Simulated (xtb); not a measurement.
xtb input (GFN2-xTB):

```bash
xtb mol.xyz --gfn 2 --sp --chrg 0 --uhf 1
```
mol.xyz:
```
11

C     -2.21653888    -0.07656247    -0.05631835
C     -0.73395441    -0.15614238     0.10388420
C     -0.00797173    -0.97803240     0.91582098
C      1.41478801    -0.79456615     0.82612956
C      1.68639938     0.17654419    -0.06797626
S      0.33071720     0.88891058    -0.81368150
H     -2.60284328     0.91101247     0.20531910
H     -2.69087305    -0.80689452     0.60050035
H     -2.52857337    -0.29345511    -1.08032108
H     -0.46832377    -1.70586370     1.57110457
H      2.14280402    -1.35481308     1.39306031
```

End of the output:

```
         :::::::::::::::::::::::::::::::::::::::::::::::::::::
         ::                     SUMMARY                     ::
         :::::::::::::::::::::::::::::::::::::::::::::::::::::
         :: total energy             -16.372622367818 Eh    ::
         :: gradient norm              0.014559023057 Eh/a0 ::
         :: HOMO-LUMO gap              3.253976406008 eV    ::
         ::.................................................::
         :: SCC energy               -16.612019084374 Eh    ::
         :: -> isotropic ES            0.001269610887 Eh    ::
         :: -> anisotropic ES          0.001582548390 Eh    ::
         :: -> anisotropic XC          0.008817688406 Eh    ::
         :: -> dispersion             -0.008164212610 Eh    ::
         :: repulsion energy           0.239396716556 Eh    ::
         :: add. restraining           0.000000000000 Eh    ::
         :: total charge               0.000000000014 e     ::
         :::::::::::::::::::::::::::::::::::::::::::::::::::::

           -------------------------------------------------
          |                Property Printout                |
           -------------------------------------------------

    * Orbital Energies and Occupations

         #    Occupation            Energy/Eh            Energy/eV
      -------------------------------------------------------------
         1        2.0000           -0.7256977             -19.7472
       ...           ...                  ...                  ...
         4        2.0000           -0.5952352             -16.1972
         5        2.0000           -0.5582309             -15.1902
         6        2.0000           -0.5451474             -14.8342
         7        2.0000           -0.5207006             -14.1690
         8        2.0000           -0.5051644             -13.7462
         9        2.0000           -0.4894265             -13.3180
        10        2.0000           -0.4672481             -12.7145
        11        2.0000           -0.4667382             -12.7006
        12        2.0000           -0.4608194             -12.5395
        13        2.0000           -0.4483903             -12.2013
        14        2.0000           -0.3943538             -10.7309
        15        2.0000           -0.3834864             -10.4352
        16        1.0000           -0.3577111              -9.7338 (HOMO)
        17                         -0.2381296              -6.4798 (LUMO)
        18                         -0.1986228              -5.4048
        19                         -0.1696571              -4.6166
        20                         -0.1046810              -2.8485
        21                          0.0072241               0.1966
        22                          0.0249923               0.6801
        23                          0.0428139               1.1650
        24                          0.1003055               2.7295
        25                          0.1496983               4.0735
        26                          0.1766811               4.8077
        27                          0.1901041               5.1730
       ...                                ...                  ...
        34                          0.6726222              18.3030
      -------------------------------------------------------------
                  HL-Gap            0.1195814 Eh            3.2540 eV
             Fermi-level           -0.3342595 Eh           -9.0957 eV

     #   Z          covCN         q      C6AA      α(0)
     1   6 C        3.769    -0.105    22.541     6.766
     2   6 C        2.969     0.022    27.515     8.604
     3   6 C        3.130    -0.052    29.067     8.827
     4   6 C        3.064    -0.040    28.922     8.819
     5   6 C        2.036    -0.042    32.118     9.153
     6  16 S        2.286    -0.030   142.295    20.077
     7   1 H        0.924     0.055     2.257     2.349
     8   1 H        0.924     0.052     2.301     2.372
     9   1 H        0.924     0.055     2.257     2.349
    10   1 H        0.925     0.039     2.458     2.452
    11   1 H        0.926     0.045     2.379     2.412

 Mol. C6AA /au·bohr⁶  :       2110.312137
 Mol. C8AA /au·bohr⁸  :      63436.057684
 Mol. α(0) /au        :         74.180855

Wiberg/Mayer (AO) data.
largest (>0.10) Wiberg bond orders for each atom

 ---------------------------------------------------------------------------
     #   Z sym  total        # sym  WBO       # sym  WBO       # sym  WBO
 ---------------------------------------------------------------------------
     1   6 C    3.995 --     2 C    1.038     8 H    0.975     7 H    0.970
                             9 H    0.970
     2   6 C    3.943 --     3 C    1.623     6 S    1.120     1 C    1.038
                             5 C    0.132
     3   6 C    3.973 --     2 C    1.623     4 C    1.183    10 H    0.956
     4   6 C    3.977 --     5 C    1.705     3 C    1.183    11 H    0.961
     5   6 C    3.223 --     4 C    1.705     6 S    1.260     2 C    0.132
     6  16 S    2.634 --     5 C    1.260     2 C    1.120
     7   1 H    0.997 --     1 C    0.970
     8   1 H    0.997 --     1 C    0.975
     9   1 H    0.997 --     1 C    0.970
    10   1 H    0.998 --     3 C    0.956
    11   1 H    0.998 --     4 C    0.961
 ---------------------------------------------------------------------------

Topologies differ in total number of bonds
Writing topology from bond orders to xtbtopo.mol

molecular dipole:
                 x           y           z       tot (Debye)
 q only:       -0.496      -0.157       0.119
   full:       -0.571      -0.391       0.333       1.952
molecular quadrupole (traceless):
                xx          xy          yy          xz          yz          zz
 q only:        1.532      -0.377      -0.760       0.516      -0.505      -0.772
  q+dip:        1.749      -1.009      -0.847       1.180      -1.427      -0.902
   full:        1.996      -0.714      -1.010       0.874      -0.536      -0.986

           -------------------------------------------------
          | TOTAL ENERGY              -16.372622367818 Eh   |
          | GRADIENT NORM               0.014559023057 Eh/α |
          | HOMO-LUMO GAP               3.253976406008 eV   |
Note: The following floating-point exceptions are signalling: IEEE_UNDERFLOW_FLAG IEEE_DENORMAL
normal termination of xtb
           -------------------------------------------------

------------------------------------------------------------------------
------------------------------------------------------------------------
 total:
 SCF:
```
